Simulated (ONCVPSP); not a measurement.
**Scattering properties, ONCV potential for chromium (Cr)**

```json
{
  "Element": "Cr (Z = 24)",
  "Generator": "ONCVPSP 4.0.1",
  "Type": "optimised norm-conserving Vanderbilt (ONCV)",
  "Functional": "LDA (Perdew-Wang 92)",
  "Relativity": "fully relativistic",
  "Frozen core": "[Ne]",
  "Valence charge": "14",
  "Reference configuration": "3s2 3p6 3d5 4s1",
  "Partial waves": "3s+4s: rc 1.55 bohr, ncon 5, nbas 9, qcut 7.7 1/bohr, 3 projectors, debl 1.6 Ha; 3p: rc 1.10 bohr, ncon 4, nbas 9, qcut 13.1 1/bohr, 3 projectors, debl 0.3 Ha; 3d: rc 1.00 bohr, ncon 4, nbas 8, qcut 10.6 1/bohr, local",
  "Local potential": "the d channel",
  "Core correction": "none"
}
```

Open shells are filled in proportion to 2j + 1.

In the p channel the program set the typed energies aside and used -1.654, 0.250, 0.550 Ha (j = l + 1/2; the other j can differ).

The phase is arctan(r·R′/R) of the radial function R(r), unwrapped; energies in Ha, scanned from -4 to 5 Ha. A pole is an energy at which the radial function vanishes at the test radius. The pseudo phase is shifted by a multiple of π to meet the all-electron one at the reference energy, and phase errors are pseudo minus all-electron; the curves can meet again beyond the range given. Levels narrower than the energy grid can be missing from the lists of poles.

Task: For each channel, where are the poles, and over which energies does the pseudopotential scatter like the atom?

Result:

```json
{"channel": "s", "radius (bohr)": "1.58", "reference energy (Ha)": "-0.15", "poles, all-electron": "-2.33", "poles, pseudo": "-2.33", "unbroken range about the reference energy with phases within 0.05 rad": "the whole range", "phase error 1 Ha above the reference energy (rad)": "+0.000"}
{"channel": "p3/2", "radius (bohr)": "1.11", "reference energy (Ha)": "-1.65", "poles, all-electron": "1.09", "poles, pseudo": "1.09", "unbroken range about the reference energy with phases within 0.05 rad": "the whole range", "phase error 1 Ha above the reference energy (rad)": "-0.000"}
{"channel": "p1/2", "radius (bohr)": "1.11", "reference energy (Ha)": "-1.69", "poles, all-electron": "0.99", "poles, pseudo": "0.99", "unbroken range about the reference energy with phases within 0.05 rad": "the whole range", "phase error 1 Ha above the reference energy (rad)": "-0.000"}
{"channel": "d5/2", "radius (bohr)": "1.01", "reference energy (Ha)": "-0.11", "poles, all-electron": "3.21", "poles, pseudo": "3.60", "unbroken range about the reference energy with phases within 0.05 rad": "below 4.4", "phase error 1 Ha above the reference energy (rad)": "+0.004"}
{"channel": "d3/2", "radius (bohr)": "1.01", "reference energy (Ha)": "-0.12", "poles, all-electron": "3.20", "poles, pseudo": "3.60", "unbroken range about the reference energy with phases within 0.05 rad": "below 4.3", "phase error 1 Ha above the reference energy (rad)": "+0.007"}
```

Phases in the d5/2 channel:

```json
{"E (Ha)": "-3.98", "all-electron": "0.952", "pseudo": "0.971"}
{"E (Ha)": "-3.50", "all-electron": "0.872", "pseudo": "0.893"}
{"E (Ha)": "-3.02", "all-electron": "0.763", "pseudo": "0.786"}
{"E (Ha)": "-2.54", "all-electron": "0.610", "pseudo": "0.636"}
{"E (Ha)": "-2.06", "all-electron": "0.393", "pseudo": "0.418"}
{"E (Ha)": "-1.58", "all-electron": "0.092", "pseudo": "0.113"}
{"E (Ha)": "-1.10", "all-electron": "-0.270", "pseudo": "-0.260"}
{"E (Ha)": "-0.62", "all-electron": "-0.619", "pseudo": "-0.618"}
{"E (Ha)": "-0.14", "all-electron": "-0.892", "pseudo": "-0.893"}
{"E (Ha)": "0.34", "all-electron": "-1.087", "pseudo": "-1.087"}
{"E (Ha)": "0.82", "all-electron": "-1.226", "pseudo": "-1.222"}
{"E (Ha)": "1.30", "all-electron": "-1.329", "pseudo": "-1.321"}
{"E (Ha)": "1.78", "all-electron": "-1.408", "pseudo": "-1.395"}
{"E (Ha)": "2.26", "all-electron": "-1.471", "pseudo": "-1.454"}
{"E (Ha)": "2.74", "all-electron": "-1.524", "pseudo": "-1.501"}
{"E (Ha)": "3.22", "all-electron": "-1.571", "pseudo": "-1.542"}
{"E (Ha)": "3.70", "all-electron": "-1.614", "pseudo": "-1.577"}
{"E (Ha)": "4.18", "all-electron": "-1.655", "pseudo": "-1.609"}
{"E (Ha)": "4.66", "all-electron": "-1.695", "pseudo": "-1.639"}
```

Run time: the ONCVPSP run behind this took 8.4 s (wall time) on one thread (processor not recorded).
